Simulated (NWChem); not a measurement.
Isomers of C$_{4}$H$_{6}$O, each optimised at B3LYP/6-31G* with NWChem, gas phase unless a solvent is named. Flexible species stand in one conformer each, which need not be the lowest. Pople sets run with spherical d functions. Relative energies count from the lowest isomer at each level and are electronic, without zero-point energy, on those geometries.

A: CC1=COC1
B: C(OC)=C=C
C: C=CCC=O
D: O=C1CCC1

```json
[
 {"quantity": "relative energy, PBE/def2-SVP (kcal/mol)", "A": "26.3", "B": "36.7", "C": "9.0", "D": "0.0"},
 {"quantity": "relative energy, B3LYP/def2-SVP (kcal/mol)", "A": "26.7", "B": "32.9", "C": "4.8", "D": "0.0"},
 {"quantity": "relative energy, r2SCAN/def2-SVP (kcal/mol)", "A": "27.0", "B": "36.4", "C": "8.4", "D": "0.0"},
 {"quantity": "orbital gap (eV), B3LYP/6-31G*", "A": "6.61", "B": "6.06", "C": "5.89", "D": "6.00"},
 {"quantity": "highest harmonic frequency (cm⁻¹), B3LYP/6-31G*", "A": "3237", "B": "3200", "C": "3242", "D": "3150"}
]
```
